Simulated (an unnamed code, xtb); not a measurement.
**C5H3BrO2S: 9 structures ranked**

9 gas-phase structures of C5H3BrO2S, from a drawn sample of its isomers (lower ones may exist). Each was relaxed with GFN2-xTB:

A. `O=C(O)c1cc(Br)cs1`, a singlet
B. `O=C1C=C(O)SC=C1Br`, a singlet
C. `O=C(O)c1ccc(Br)s1`, a singlet
D. `O=COc1ccsc1Br`, a singlet
E. `O=C1C=C(S)OC(Br)=C1`, a singlet
F. `O=C1C(S)=COC=C1Br`, a singlet
G. `O=COc1ccc(Br)s1`, a singlet
H. `O=C1C(O)=CSC=C1Br`, a singlet
I. `OC1=C(Br)C(=S)C=CO1`, a singlet

Problem. Estimate their order in r2SCAN-D4/def2-SVP energy at these geometries, lowest first.

Solution. Calculated order at r2SCAN-D4/def2-SVP: A (0.0), C (4.3), H (67.7), D (96.4), G (104.8), F (106.0), I (106.1), B (111.2), E (124.8) kJ/mol. Less than 1 kcal/mol parts G and F; F and I, so the order within those pairs means little.

Energies above the lowest of each column, in kJ/mol; the last columns are at PBE0-D3(BJ)/def2-SVP geometries and were run for some of them only (a dash: not run or not comparable):

```
structure  GFN2-xTB  HF/STO-3G  r2SCAN-D4/def2-SVP  PBE0-D3(BJ)/def2-SVP  CCSD(T)/def2-SVP + ΔMP2/def2-TZVPP
        A       0.0        0.0                 0.0                   0.0                                 0.0
        C       6.8        0.4                 4.3                   4.8                                 7.5
        H      71.2       83.7                67.7                  72.6                                   –
        D      48.8       34.9                96.4                     –                                   –
        G      48.7       27.5               104.8                     –                                   –
        F      50.7       90.2               106.0                     –                                   –
        I      52.1      125.3               106.1                     –                                   –
        B      87.7       96.7               111.2                     –                                   –
        E      61.6       64.0               124.8                     –                                   –
```

Every level run on A puts it lowest or level with the lowest. Some further structures that were screened fall inside this span and aren't listed. Flexible structures stand in one conformer each, not always the lowest. Frequencies (GFN2-xTB) were run for A, C alone. ΔMP2 is the change of the MP2 energy from the smaller to the larger basis.

Over these structures GFN2-xTB departs from r2SCAN-D4/def2-SVP by 25.1 kJ/mol on average once a common shift is removed. The r2SCAN-D4/def2-SVP energy: about 3.3 s on a shared host (unnamed code, xtb 6.7.1).

Hardware used for the timed runs behind this: 4 threads of Arm Neoverse V1. The machines were shared, and the unnamed code was a development build.
